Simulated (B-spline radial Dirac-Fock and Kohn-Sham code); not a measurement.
# Elastic scattering of 230 eV electrons by atomic astatine

Level of theory: relativistic (Dirac) partial waves in the static field of the Dirac-Fock atom with Furness-McCarthy exchange, without polarisation or absorption potentials; a radial B-spline solver. Below a few hundred eV the neglected polarisation potential matters, most of all at small angles.

| θ (°) | dσ/dΩ (Å²/sr) | Sherman function |
| --- | --- | --- |
| 5 | 22.2 | 0.001 |
| 10 | 13.7 | 0.005 |
| 15 | 7.64 | 0.014 |
| 20 | 4.49 | 0.028 |
| 25 | 2.63 | 0.043 |
| 30 | 1.31 | 0.060 |
| 35 | 0.496 | 0.064 |
| 40 | 0.166 | -0.069 |
| 45 | 0.187 | -0.221 |
| 50 | 0.354 | -0.153 |
| 55 | 0.495 | -0.103 |
| 60 | 0.523 | -0.072 |
| 65 | 0.437 | -0.047 |
| 70 | 0.290 | -0.016 |
| 75 | 0.147 | 0.042 |
| 80 | 0.0516 | 0.206 |
| 85 | 0.0140 | 0.667 |
| 90 | 0.0176 | 0.249 |
| 95 | 0.0354 | -0.057 |
| 100 | 0.0470 | -0.165 |
| 105 | 0.0461 | -0.251 |
| 110 | 0.0390 | -0.333 |
| 115 | 0.0363 | -0.335 |
| 120 | 0.0441 | -0.225 |
| 125 | 0.0589 | -0.120 |
| 130 | 0.0706 | -0.062 |
| 135 | 0.0687 | -0.034 |
| 140 | 0.0503 | -0.024 |
| 145 | 0.0233 | -0.040 |
| 150 | 0.00388 | -0.310 |
| 155 | 0.00891 | -0.192 |
| 160 | 0.0469 | -0.045 |
| 165 | 0.113 | -0.019 |
| 170 | 0.188 | -0.009 |
| 175 | 0.247 | -0.004 |

The total elastic cross section is 7.05 Å², the first transport cross section 1.33 Å² and the second, weighted with (3/2) sin²θ, 2.33 Å². The mean deflection is ⟨1 − cos θ⟩ = 0.189, and 4.3 % of the collisions scatter beyond 90°.

On this grid of angles the cross section has minima near 40°, 85°, 115°, 150°, from interference among the few low partial waves with large phase shifts.

Values without a named source are computed, but for edge energies of neutral atoms, which are taken from tables.
